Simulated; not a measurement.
C4H6Si, SMILES `C=C1[SiH2]C1=C` at its PBE0-D4/def2-TZVP geometry, where that method's forces vanish. Charge 0, multiplicity 1.

```xyz
11

C     0.0552   -1.9184    0.2146
C    -0.3202   -0.6502    0.0875
Si   -1.5319    0.7225   -0.0217
C     0.3001    0.6597   -0.0881
C     1.5201    1.1754   -0.1922
H    -0.6713   -2.7148    0.3349
H     1.1034   -2.2089    0.2030
H    -2.2208    1.2133    1.1947
H    -2.3207    0.9287   -1.2588
H     1.6755    2.2411   -0.3209
H     2.4104    0.5516   -0.1529
```

What forces (eV/Å) does ωB97M-V/def2-TZVPP give on these atoms? (Best estimate.)

The calculation gave: 
```
C1   0.022  0.075 -0.010
C2  -0.130 -0.514  0.063
Si3 -0.233  0.110 -0.004
C4   0.316  0.427 -0.059
C5  -0.043 -0.065  0.007
H6   0.055  0.075 -0.011
H7  -0.083  0.036  0.000
H8   0.094 -0.065 -0.152
H9   0.106 -0.029  0.155
H10 -0.023 -0.090  0.012
H11 -0.081  0.041 -0.002
```

Wall-clock times of runs on this molecule (11 atoms): PBE0-D4/def2-TZVPP single point, 3.8 s; wB97M-V/def2-TZVPP single point, 9.5 s; PBE0-D4/def2-TZVP relaxation, 33 s. They ran on 4 threads of AMD EPYC 7R43. The hosts were shared with other jobs. The program was a development build.
